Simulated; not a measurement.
Species: Am+. Configuration: [Rn] 5f7 7d1 (not the ground configuration). Method: scalar-relativistic Kohn-Sham, LDA (Slater exchange, Perdew-Wang correlation), spin-polarised, spherical densities, point nucleus; open shells are filled with parallel spins first (spin-orbit coupling, left out, can overturn this in heavy ions); computed with a radial shooting solver on a logarithmic mesh with Libxc functionals.

Normalised radial functions P(r) = r R(r), r in bohr:

r           6s up  6s down  7d down
0.001485   0.0940   0.0928   0.0000
0.002078   0.1109   0.1095   0.0000
0.002931   0.1267   0.1251   0.0000
0.004135   0.1368   0.1350   0.0001
0.005833   0.1343   0.1325   0.0003
0.008228   0.1098   0.1084   0.0007
0.01161    0.0541   0.0534   0.0017
0.01637   -0.0351  -0.0346   0.0038
0.02291   -0.1367  -0.1349   0.0080
0.03231   -0.2031  -0.2005   0.0160
0.04558   -0.1525  -0.1505   0.0284
0.0643     0.0488   0.0482   0.0417
0.09069    0.2643   0.2609   0.0445
0.1279     0.2005   0.1977   0.0201
0.1805    -0.1993  -0.1968  -0.0309
0.2525    -0.3859  -0.3807  -0.0638
0.3562     0.0974   0.0968  -0.0244
0.5024     0.5754   0.5673   0.0662
0.7087     0.0860   0.0808   0.0942
0.9997    -0.8139  -0.8065  -0.0012
1.41      -0.9902  -0.9857  -0.1409
1.989     -0.5347  -0.5454  -0.2084
2.784     -0.1498  -0.1598  -0.1424
3.926     -0.0182  -0.0208   0.0567
5.539     -0.0008  -0.0010   0.2983
7.813     0.0000  0.0000   0.4079
11.02     0.0000  0.0000   0.2735
15.54     0.0000  0.0000   0.0790
21.93     0.0000  0.0000   0.0081

6s up: eigenvalue -62.042 eV, 5 radial nodes at r = 0.0145, 0.0600, 0.155, 0.339, 0.731 bohr, <r> = 1.38 bohr, 90 % of the charge inside 1.96 bohr. 6s down: eigenvalue -58.526 eV, 5 radial nodes at r = 0.0145, 0.0600, 0.155, 0.339, 0.730 bohr, <r> = 1.39 bohr, 90 % of the charge inside 1.99 bohr. 7d down (empty): eigenvalue -3.036 eV, 4 radial nodes at r = 0.148, 0.393, 0.997, 3.61 bohr, <r> = 8.23 bohr, 90 % of the charge inside 11.7 bohr.

Run time: the run behind this took 0.53 s of wall time on one thread (processor not recorded).
